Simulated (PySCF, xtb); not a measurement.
C2H7InO2, SMILES C[O][InH][O]C. One conformer was computed; it need not be the lowest.

Harmonic wavenumbers (cm⁻¹) from xtb 6.7.1 with GFN2-xTB at its own minimum, in rising order: 27, 40, 59, 85, 117, 136, 243, 305, 322, 359, 424, 1035, 1045, 1124, 1125, 1129, 1131, 1400, 1410, 1461, 1467, 1475, 1477, 1497, 2857, 2884, 2908, 2915, 2919, 2926.

### Question
What does r2SCAN-D4/def2-SVP in PySCF give at its own minimum? (Estimate from the structure and the level; the computed values follow.)

### Answer
13, 58, 77, 83, 117, 183, 251, 376, 399, 525, 546, 1102, 1123, 1167, 1170, 1189, 1192, 1463, 1466, 1471, 1472, 1474, 1478, 1852, 2940, 2968, 3016, 3037, 3047, 3064. Paired by order, the mean absolute difference is 68 cm⁻¹ and the zero-point energies are 51.9 and 54.8 kcal/mol.
